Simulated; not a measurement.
Consider the substitution at a C–C bond: `C/C=C/C(=O)OCC` + HI → `C/C=C/I` + `CCOC=O`.

Calculated with an electronic-structure code (gas phase, PBE0-D4/def2-TZVP geometries, no zero-point term in ΔE). CCSD(T)/CBS adds triple-zeta CCSD(T) − MP2 to the extrapolated MP2 energy (def2 sets, frozen cores). Double bonds are as drawn, so ΔE can hold a change between cis and trans. DFT in def2-TZVPP. def2 core potentials past Kr. For I outer-core shells are correlated without core-valence functions, which leaves a few kJ/mol of doubt a bond. One conformer a species, not always the lowest.

`C/C=C/C(=O)OCC`:

Cartesian coordinates in Å:
```
C 1.533 -2.979 0.787
C 0.877 -1.743 0.291
C 1.315 -0.508 0.521
C 0.661 0.715 0.031
O 1.074 1.824 0.268
O -0.433 0.472 -0.707
C -1.131 1.619 -1.202
C -2.092 2.167 -0.175
H 2.428 -2.759 1.372
H 1.814 -3.628 -0.049
H 0.844 -3.558 1.409
H -0.025 -1.866 -0.302
H 2.208 -0.322 1.107
H -0.403 2.375 -1.500
H -1.658 1.259 -2.087
H -2.798 1.398 0.145
H -1.553 2.539 0.697
H -2.660 2.995 -0.605
```

HI:

```xyz
2

I    -0.369   -0.580    0.418
H     0.369    0.580   -0.418
```

`C/C=C/I`:

```xyz
9

C    -0.959    0.771   -0.098
C    -0.124   -0.436    0.164
C     1.183   -0.476   -0.037
I     2.351   -2.156    0.326
H    -1.468    1.094    0.816
H    -1.739    0.550   -0.833
H    -0.362    1.604   -0.471
H    -0.635   -1.318    0.539
H     1.754    0.366   -0.408
```

`CCOC=O`:

Z-matrix (Å, degrees):
```
C
C 1 1.508
H 1 1.092 2 110.9
H 1 1.092 2 109.6 3 -119.5
H 1 1.091 2 110.8 3 121.2
O 2 1.438 1 111.3 3 -56.5
H 2 1.091 1 111.3 3 -178.0
H 2 1.090 1 111.5 3 59.7
C 6 1.329 2 116.4 1 -84.7
O 9 1.197 6 126.3 2 -0.4
H 9 1.100 6 109.1 2 179.9
```

**Question.** Is it downhill or uphill in electronic energy at CCSD(T)/CBS, and by how much? (Estimate.)

**Answer.** The program gave: Uphill: ΔE = +39.1 kJ/mol.

**Question.** What do these levels give: PBE-D4, r2SCAN-D4, B2PLYP, PBE0, MP2/def2-QZVPP, SCS-MP2/def2-QZVPP? (An estimate is asked.)

**Answer.** Computed: PBE-D4 41.2, r2SCAN-D4 48.0, B2PLYP 40.9, PBE0 45.1, MP2/def2-QZVPP 33.9, SCS-MP2/def2-QZVPP 33.8 kJ/mol.

Largest T1 diagnostic among the species: 0.014.

From PBE to PBE0 (25 % exact exchange), in def2-TZVPP and without D4, ΔE moves by +5.9 kJ/mol. In def2-TZVPP, CCSD(T) changes the Hartree–Fock value by −9.8 kJ/mol (the triples alone add −1.8 kJ/mol) and MP2 changes it by −16.3 kJ/mol.

Wall-clock times of runs on species here (2 to 18 atoms): PBE-D4/def2-TZVPP single point (4 runs), 0.4 to 8.5 s each on 2 to 4 threads, plus one NVIDIA H100 GPU for one of the runs; CCSD(T)/def2-QZVPP single point, 2.6 s on 2 threads; PBE0-D4/def2-TZVP relaxation (4 runs), 2 to 34 s each on 2 to 4 threads, plus one NVIDIA H100 GPU for one of the runs; CCSD(T)/def2-TZVPP single point (4 runs), 0.8 s to 2 min each on 2 to 4 threads, plus one NVIDIA H100 GPU for one of the runs. They ran on various AMD EPYC and Arm Neoverse processors (where recorded). Some hosts and some GPUs were shared with other jobs. The program was a development build.
